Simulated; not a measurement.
Saddle search on C₂H₈AlCl, singlet by partitioned rational-function steps on PBE0-D4/def2-TZVP gradients, from this start:

```xyz
12
angstrom
Al -0.2894 0.6661 0.1983
H 1.2217 1.1284 0.9429
C -0.2183 0.6204 -1.7387
Cl -1.8517 1.5624 1.3142
H 0.9672 0.1103 1.1319
C 0.2314 -1.1903 1.0558
H 0.8177 0.5437 -2.1060
H -0.7775 -0.2489 -2.1241
H -0.6664 1.5265 -2.1781
H 0.7166 -1.4114 2.0201
H 0.6764 -1.8344 0.2830
H -0.8278 -1.4728 1.2008
```

| step | energy less the last (meV) | largest force (eV/Å) | curvature followed (eV/Å²) |
| --- | --- | --- | --- |
| 1 | 15.9 | 0.273 | -10.10 |
| 2 | 6.5 | 0.066 | -10.08 |
| 3 | 5.7 | 0.073 | -10.09 |
| 4 | 5.1 | 0.191 | -10.15 |
| 5 | 3.5 | 0.108 | -10.15 |
| 6 | 2.9 | 0.133 | -10.15 |
| 7 | 2.3 | 0.134 | -10.15 |
| 8 | 1.8 | 0.086 | -10.20 |
| 9 | 1.8 | 0.088 | -10.25 |
| 10 | 1.3 | 0.041 | -10.29 |
| 11 | 1.2 | 0.035 | -10.30 |
| 12 | 1.1 | 0.053 | -10.30 |
| 13 | 1.0 | 0.088 | -10.30 |
| 14 | 1.1 | 0.120 | -10.30 |
| 15 | 1.0 | 0.144 | -10.30 |
| 16 | 0.7 | 0.085 | -10.30 |
| 17 | 0.4 | 0.038 | -10.30 |
| 18 | 0.2 | 0.043 | -10.31 |
| 19 | 0.0 | 0.017 | -10.31 |

The search ended at:

```json
{"atom": "Al1", "x (Å)": "-0.3207", "y (Å)": "0.6427", "z (Å)": "0.1926"}
{"atom": "H2", "x (Å)": "1.1693", "y (Å)": "1.1660", "z (Å)": "0.9202"}
{"atom": "C3", "x (Å)": "-0.2449", "y (Å)": "0.6180", "z (Å)": "-1.7409"}
{"atom": "Cl4", "x (Å)": "-1.9086", "y (Å)": "1.4596", "z (Å)": "1.3145"}
{"atom": "H5", "x (Å)": "0.9560", "y (Å)": "0.1415", "z (Å)": "1.1157"}
{"atom": "C6", "x (Å)": "0.2850", "y (Å)": "-1.1820", "z (Å)": "1.0669"}
{"atom": "H7", "x (Å)": "0.7122", "y (Å)": "0.2245", "z (Å)": "-2.0913"}
{"atom": "H8", "x (Å)": "-1.0389", "y (Å)": "-0.0099", "z (Å)": "-2.1553"}
{"atom": "H9", "x (Å)": "-0.3695", "y (Å)": "1.6216", "z (Å)": "-2.1555"}
{"atom": "H10", "x (Å)": "0.6807", "y (Å)": "-1.3548", "z (Å)": "2.0712"}
{"atom": "H11", "x (Å)": "0.8358", "y (Å)": "-1.7971", "z (Å)": "0.3531"}
{"atom": "H12", "x (Å)": "-0.7565", "y (Å)": "-1.5302", "z (Å)": "1.1090"}
```

The run behind this (12 atoms in its input) took 41 s of wall time on 4 threads of Arm Neoverse V1. The command was `dft run in.yaml --threads 4 --pin off --events-out ev --progress --plain --max-ram 9574MiB`. The host was shared with other jobs. The program was a development build.
